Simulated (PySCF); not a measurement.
Predicted microwave data (PBE0-D3(BJ)/def2-SVP geometry optimisation, gas phase (PySCF)) for one isomer of C6H9NS:

| Item | Value |
| --- | --- |
| Rotational constants | A = 4022, B = 1059, C = 1023 MHz |
| Dipole components | \|μa\| = 0.42 D, \|μb\| = 1.05 D, \|μc\| = 0.00 D |
| Inertial defect | -108.91 u·Å² |
| κ | -0.98 |

Question: Which candidate fits, each taken in the one conformer that was computed?
A. `[CH3:1][C@@H:2]([SH:3])[C@@H:4]1[CH2:5][C@H:6]1[C:7]#[N:8]` with C1–C2–S3–H 61°, C1–C2–C4–C5 154°
B. `CN(C)C1=CC=CS1`
C. `[CH2:1]=[CH:2][CH2:3][C@@H:4]([C:5]#[N:6])[S:7][CH3:8]` with C1–C2–C3–C4 117°, C2–C3–C4–C5 60°, C3–C4–S7–C8 -68°
D. `[CH3:1][C:2]#[C:3][CH2:4][N:5]([CH3:6])[CH:7]=[S:8]` with C3–C4–N5–C6 62°, C4–N5–C7–S8 -1°
E. `[CH3:1][CH:2]([CH3:3])[c:4]1[cH:5][s:6][cH:7][n:8]1` with C1–C2–C4–C5 -118°

Answer: E. It is CC(C)c1cscn1, a near-prolate asymmetric top, point group Cs. The candidates at the same level (rigid rotor, commonest isotopes):

```csv
SMILES,A (MHz),B (MHz),C (MHz),μa (D),μb (D),μc (D),Δ (u·Å²),point group,rotor
CC(C)c1cscn1,4022,1059,1023,0.42,1.05,0.00,-108.91,Cs,near-prolate asymmetric top
CC#CCN(C)C=S,2932,796.0,678.5,3.51,3.32,0.11,-62.38,C1,asymmetric top
C[C@@H](S)[C@@H]1C[C@H]1C#N,3815,849.7,749.5,2.74,0.05,1.08,-52.96,C1,near-prolate asymmetric top
C=CC[C@@H](C#N)SC,2488,1068,857.7,0.70,2.89,0.76,-87.29,C1,asymmetric top
CN(C)c1cccs1,3381,1439,1027,1.91,0.19,0.27,-8.37,C1,asymmetric top
```

`CN(C)c1cccs1` has B 36 % too high; `C=CC[C@@H](C#N)SC` has A 38 % too low; `C[C@@H](S)[C@@H]1C[C@H]1C#N` has C 27 % too low; `CC#CCN(C)C=S` has C 34 % too low. In the right answer the mirror of this Cs structure is the ab plane, so μc vanishes by symmetry. No structure here is proved a minimum.

Timing: 5 timed runs behind this (PBE0-D3(BJ)/def2-SVP geometry optimisation; inputs of 17 atoms) needed 81 s to 3.6 min of wall time each (median 2.2 min), on one thread of Arm Neoverse V1 (where recorded). Some hosts were shared, so the times are rough.
